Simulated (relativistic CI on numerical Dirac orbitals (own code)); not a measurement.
## Calculated levels, Md²⁺

Calculated at this level of theory: Dirac-Coulomb-Breit CI, separate exchange-only KLI orbitals for each configuration, model QED (radiative potential, 1s self-energy scaled to tabulated hydrogen-like ionisation energies), valence Slater integrals scaled by 0.85, P86 correlation estimate, and configurations built on the next ion tied to the tabulated ionisation energy (semi-empirical) (own radial code, finite nucleus).

Configuration list (outside the closed core [Xe] 4f14 5d10 6s2): 5f13 6p6, 5f12 6p6 6d, 5f12 6p6 7s, 5f12 6p6 7p, 5f12 6p6 7d, 5f12 6p6 8s, 5f12 6p6 6f, 5f12 6p6 7f, 5f11 6p6 6d2, 5f11 6p6 7s2, 5f11 6p6 6d 7s, 5f13 6p5 6d, 5f12 6p6 8p, 5f11 6p6 7s 7p, 5f12 6p6 8d, 5f11 6p6 6d 7p, 5f12 6p6 5g, 5f12 6p6 8f, 5f13 6p5 6f, 5f14 6p5, 5f13 6p4 6d2, 5f13 6p5 7s, 5f11 6p6 7p2, 5f11 6p6 6f 7s. Levels of other configurations are missing.

The lowest level is 5f13 6p6 2F°_7/2, with 96 % of that term; Hund's rules for 5f13 6p6 give 2F° with J = 7/2, in agreement.

| No. | Configuration | Term | J | E (cm⁻¹) | % | Landé g | jj configuration (%) |
| --- | --- | --- | --- | --- | --- | --- | --- |
| 1 | 5f13 6p6 | 2F° | 7/2 | 0.0 | 96 | 1.142 | 5f7/2^7 (96) |
| 2 | 5f13 6p6 | 2F° | 5/2 | 15753.2 | 96 | 0.856 | 5f5/2^5 5f7/2^8 (96) |
| 3 | 5f12(3H) 7s | 4H | 13/2 | 28408.7 | 95 | 1.226 | 5f7/2^6 7s (93) |
| 4 | 5f12(3H) 7s | 2H | 11/2 | 29402.0 | 64 | 1.098 | 5f7/2^6 7s (93) |
| 5 | 5f12(3F) 7s | 4F | 9/2 | 31759.2 | 57 | 1.245 | 5f7/2^6 7s (92) |
| 6 | 5f12(3F) 7s | 2F | 7/2 | 32516.0 | 40 | 1.040 | 5f7/2^6 7s (97) |
| 7 | 5f12(3H) 6d | 4F | 9/2 | 35822.9 | 74 | 1.285 | 5f7/2^6 6d3/2 (82) |
| 8 | 5f12(3H) 6d | 2K | 15/2 | 39838.8 | 53 | 1.079 | 5f7/2^6 6d3/2 (93) |
| 9 | 5f12(3H) 6d | 4G | 11/2 | 40126.9 | 72 | 1.225 | 5f7/2^6 6d3/2 (78) |
| 10 | 5f12(3F) 6d | 4F | 7/2 | 40519.4 | 38 | 1.182 | 5f7/2^6 6d3/2 (68) |
| 11 | 5f12(1D) 7s | 2D | 5/2 | 41812.1 | 29 | 1.209 | 5f7/2^6 7s (54) |
| 12 | 5f12(1D) 7s | 2D | 3/2 | 42263.2 | 45 | 0.735 | 5f7/2^6 7s (81) |
| 13 | 5f12(3H) 6d | 4K | 17/2 | 42354.3 | 97 | 1.172 | 5f7/2^6 6d5/2 (96) |
| 14 | 5f12(3H) 6d | 4H | 13/2 | 43172.2 | 42 | 1.145 | 5f7/2^6 6d3/2 (83) |
| 15 | 5f12(1G) 6d | 2F | 5/2 | 43194.2 | 28 | 1.110 | 5f7/2^6 6d3/2 (54) |
| 16 | 5f12(3H) 7s | 4H | 9/2 | 43634.1 | 23 | 1.039 | 5f7/2^6 6d3/2 (48) |
| 17 | 5f12(3H) 7s | 4H | 11/2 | 44071.6 | 65 | 1.122 | 5f5/2^5 5f7/2^7 7s (95) |
| 18 | 5f12(3H) 7s | 4H | 9/2 | 44289.8 | 43 | 1.035 | 5f5/2^5 5f7/2^7 7s (58) |
| 19 | 5f12(3F) 6d | 2H | 11/2 | 44326.3 | 32 | 1.080 | 5f7/2^6 6d3/2 (73) |
| 20 | 5f12(3H) 6d | 2F | 7/2 | 45718.0 | 30 | 1.072 | 5f7/2^6 6d5/2 (46) |
| 21 | 5f12(3H) 6d | 4I | 15/2 | 46287.4 | 84 | 1.178 | 5f7/2^6 6d5/2 (93) |
| 22 | 5f12(3H) 6d | 2I | 13/2 | 46520.2 | 42 | 1.132 | 5f7/2^6 6d5/2 (86) |
| 23 | 5f12(3H) 6d | 2H | 11/2 | 47234.4 | 43 | 1.156 | 5f7/2^6 6d5/2 (77) |
| 24 | 5f12 6p6 6d | 2G | 9/2 | 47478.4 | 23 | 1.139 | 5f7/2^6 6d5/2 (53) |
| 25 | 5f12(1G) 7s | 2G | 9/2 | 47837.7 | 19 | 1.134 | 5f5/2^5 5f7/2^7 7s (55) |
| 26 | 5f12(3F) 7s | 4F | 7/2 | 48128.1 | 31 | 1.019 | 5f5/2^5 5f7/2^7 7s (75) |
| 27 | 5f12(1G) 6d | 2D | 3/2 | 48195.5 | 57 | 0.921 | 5f7/2^6 6d5/2 (65) |
| 28 | 5f12(3F) 7s | 2F | 7/2 | 48515.2 | 39 | 1.157 | 5f5/2^5 5f7/2^7 7s (83) |
| 29 | 5f12(3F) 7s | 2F | 5/2 | 48749.2 | 44 | 0.963 | 5f5/2^5 5f7/2^7 7s (88) |
| 30 | 5f12(3H) 6d | 2H | 11/2 | 48761.6 | 43 | 1.072 | 5f7/2^6 6d5/2 (74) |
| 31 | 5f12(3F) 6d | 4P | 5/2 | 49095.5 | 28 | 1.192 | 5f7/2^6 6d5/2 (56) |
| 32 | 5f12(3F) 6d | 2G | 9/2 | 49419.3 | 37 | 1.130 | 5f7/2^6 6d5/2 (82) |
| 33 | 5f12(3F) 6d | 4D | 7/2 | 49987.1 | 27 | 1.148 | 5f7/2^6 6d5/2 (59) |
| 34 | 5f12(3H) 6d | 4H | 13/2 | 50796.7 | 59 | 1.159 | 5f7/2^6 6d5/2 (94) |
| 35 | 5f12(3F) 6d | 4G | 5/2 | 53547.5 | 32 | 0.875 | 5f7/2^6 6d3/2 (53) |
| 36 | 5f12(1D) 6d | 2D | 3/2 | 53610.1 | 39 | 0.879 | 5f7/2^6 6d3/2 (49) |
| 37 | 5f12(3H) 6d | 2F | 7/2 | 54062.9 | 29 | 1.042 | 5f5/2^5 5f7/2^7 6d3/2 (58) |
| 38 | 5f12(3H) 6d | 4K | 13/2 | 54847.6 | 62 | 0.974 | 5f5/2^5 5f7/2^7 6d3/2 (93) |
| 39 | 5f12(3H) 6d | 4F | 5/2 | 55087.5 | 42 | 1.007 | 5f7/2^6 6d5/2 (33) |
| 40 | 5f12(1D) 6d | 2G | 7/2 | 56620.4 | 27 | 1.000 | 5f7/2^6 6d3/2 (38) |
| 41 | 5f12(3P) 7s | 4P | 1/2 | 56928.4 | 22 | 1.809 | 5f7/2^6 6d3/2 (46) |
| 42 | 5f12(3F) 6d | 4D | 5/2 | 57233.2 | 41 | 1.138 | 5f5/2^5 5f7/2^7 6d3/2 (40) |
| 43 | 5f12(3H) 6d | 2G | 9/2 | 57324.5 | 40 | 1.045 | 5f5/2^5 5f7/2^7 6d3/2 (84) |
| 44 | 5f12(3H) 6d | 4I | 11/2 | 58100.7 | 39 | 0.995 | 5f5/2^5 5f7/2^7 6d3/2 (92) |
| 45 | 5f12(3F) 6d | 4D | 3/2 | 58314.9 | 47 | 0.903 | 5f5/2^5 5f7/2^7 6d3/2 (64) |

Energies count from the lowest computed level; ° marks odd parity. Percentages are summed over parent terms; the parents shown are those of the largest component, closed shells are left out there. Filled j subshells are mostly left out of the jj labels.

The mean weight of the leading LS term, summed over parents, in these 45 levels is 47 %, and that of the leading jj configuration (from the same eigenvectors) 73 %, so jj coupling describes them better and the LS labels are nominal.

Configurations that consist of the next ion and one excited electron were tied to the tabulated ionisation energy; Rydberg ones are usually within 1,000 to 3,000 cm⁻¹ and the lowest ones within about 6,000 (9,000 in d shells), while levels on excited terms of the next ion carry the error of that term, and the other configurations can be misplaced by 10,000 cm⁻¹ or more. Rates follow the energies as ν³ (E1, M1) or ν⁵ (E2), so rates, branching and lifetimes can be off by large factors. The fine structure of a lone outer electron comes out too small, for d and f at times inverted, and misplaced configurations move strength between like terms.

LS names give the leading component of a level, which can be under half, so a name can repeat, a term be missing and a line seem to break the LS rules.

Run time: the run behind this needed 21 s of wall time on one thread (processor not recorded).
